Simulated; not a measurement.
`F[SiH](F)[CH2][GeH3]` + `BO` → `B[O][GeH3]` + `C[SiH](F)F`  (ligand exchange at a Ge–C bond)

Calculated with an electronic-structure code (gas phase, PBE0-D4/def2-TZVP geometries, no zero-point term in ΔE). CBS: MP2 limit from def2 TZ/QZ plus the TZ coupled-cluster correction, frozen cores. This one scheme is used for every species. DFT in def2-TZVPP. For Ge outer-core shells are correlated without core-valence functions, which leaves a few kJ/mol of doubt a bond. Scalar relativity is left out up to krypton. One conformer a species, not always the lowest.

`F[SiH](F)[CH2][GeH3]`:

Z-matrix (Å, degrees):
```
Si
F 1 1.591
C 1 1.835 2 109.7
F 1 1.591 2 106.5 3 119.8
H 1 1.477 2 107.9 3 -124.8
Ge 3 1.967 1 114.6 2 -56.5
H 3 1.094 1 109.7 2 65.4
H 3 1.095 1 108.7 2 -177.4
H 6 1.537 3 109.1 1 -169.6
H 6 1.538 3 109.7 1 -50.1
H 6 1.535 3 109.8 1 70.2
```

`BO`:

Cartesian coordinates in Å:
```
B -0.030 -0.357 -0.220
O -0.035 0.416 0.884
H -0.227 -1.527 -0.060
H 0.164 0.123 -1.304
H 0.128 1.345 0.701
```

`B[O][GeH3]`:

Cartesian coordinates in Å:
```
B -0.293 0.041 -1.546
O 0.540 0.365 -0.548
Ge 0.299 0.008 1.198
H -1.324 -0.548 -1.325
H 0.020 0.354 -2.663
H 0.301 1.365 1.909
H 1.495 -0.853 1.620
H -1.037 -0.732 1.355
```

`C[SiH](F)F`:

Cartesian coordinates in Å:
```
C 0.480 -0.686 0.526
Si -0.455 0.564 -0.448
F 0.188 0.713 -1.895
F -0.345 1.988 0.253
H 1.530 -0.398 0.617
H 0.432 -1.664 0.042
H 0.061 -0.781 1.531
H -1.891 0.264 -0.626
```

| species | ωB97M-V energy (Eh) |
| --- | --- |
| `F[SiH](F)[CH2][GeH3]` | -2607.94282 |
| `BO` | -101.90653 |
| `B[O][GeH3]` | -2179.99650 |
| `C[SiH](F)F` | -529.86537 |

(1) Work out ΔE.

Largest T1 diagnostic among the species: 0.014.

Answers

(1) ΔE = (-2179.99650) + (-529.86537) − (-2607.94282) − (-101.90653) = -0.01252 Eh = -32.9 kJ/mol. CCSD(T)/CBS gives -29.6 kJ/mol.

The D4 term adds +4.4 kJ/mol with B3LYP and +2.6 kJ/mol with PBE0; it sums over pairs of atoms, weighted by their polarisabilities, and B3LYP, whose exchange is more repulsive, gets the larger term. In def2-TZVPP, CCSD(T) changes the Hartree–Fock value by +18.7 kJ/mol (the triples alone add +1.6 kJ/mol) and MP2 changes it by +19.3 kJ/mol.

B3LYP here is the variant with VWN-RPA as its local correlation; programs differ in this.

Wall-clock times of runs on species here (5 to 11 atoms): PBE0-D4/def2-TZVPP single point (4 runs), 0.65 to 6.5 s each on 2 threads; CCSD(T)/def2-TZVPP single point (4 runs), 2.5 to 64 s each on 2 threads, plus one NVIDIA H100 GPU for 2 of the runs; wB97M-V/def2-TZVPP single point (4 runs), 2.7 to 20 s each on 2 threads; PBE0-D4/def2-TZVP vibrational analysis (3 runs), 13 s to 2.1 min each on 2 threads. They ran on AMD EPYC 7R13 or Arm Neoverse V1 (where recorded). Some hosts and some GPUs were shared, so the times are rough. The program was a development build.
